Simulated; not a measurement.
`C[S][Zn][Br]` + CH₃SH → `C[S][Zn][S]C` + HBr  (ligand exchange at a Zn–Br bond)

Gas-phase electronic energies from the program, PBE0-D4/def2-TZVP geometries. CBS: MP2 limit from def2 TZ/QZ plus the TZ coupled-cluster correction, frozen cores. This one scheme is used for every species. DFT in def2-TZVPP. For Br outer-core shells are correlated without core-valence functions, which leaves a few kJ/mol of doubt a bond. Scalar relativity is left out up to krypton. Each species was taken in one conformer, which may not be the lowest.

```csv
level,ΔE (kcal/mol)
PBE0-D4,15.5
ωB97M-V,16.2
B2PLYP,16.1
CCSD(T)/def2-SVP,17.4
```

Problem. What does CCSD(T)/CBS give? (An estimate is asked.)

Solution. Computed: +16.3 kcal/mol. The listed levels differ from it by -0.8, -0.1, -0.2, 1.1 kcal/mol.

Problem. What do rigid-rotor, harmonic-oscillator terms from PBE0-D4/def2-TZVP frequencies (298.15 K, 1 bar) make of the CCSD(T)/CBS value? (Estimate.)

Solution. The program gave: ΔZPE = -1.2 kcal/mol, ΔH = +15.7 kcal/mol, ΔS = -11 J/(mol·K), ΔG = +16.5 kcal/mol. Modes under 50 cm⁻¹ make the entropy rough.

Largest T1 diagnostic among the species: 0.013.

At CCSD(T), def2-SVP lies +1.2 kcal/mol from the extrapolated value and def2-TZVPP −0.6 kcal/mol. Leaving LDA and LC-ωPBE aside and taking each functional with its dispersion term where it has one, the values, not all of them listed here, spread over 4.6 kcal/mol, from revPBE-D4 to BHLYP-D4. LDA lies −1.2 kcal/mol from PBE without D4.

Wall-clock times of runs on species here (2 to 11 atoms): CCSD(T)/def2-SVP single point (2 runs), 0.2 to 0.45 s each on 2 to 4 threads; PBE0-D4/def2-TZVP vibrational analysis (4 runs), 3.5 to 90 s each on 2 to 4 threads, plus one NVIDIA H100 GPU for one of the runs. They ran on various AMD EPYC and Intel Xeon processors. The hosts and some GPUs were shared, so the times are rough. The program was a development build.
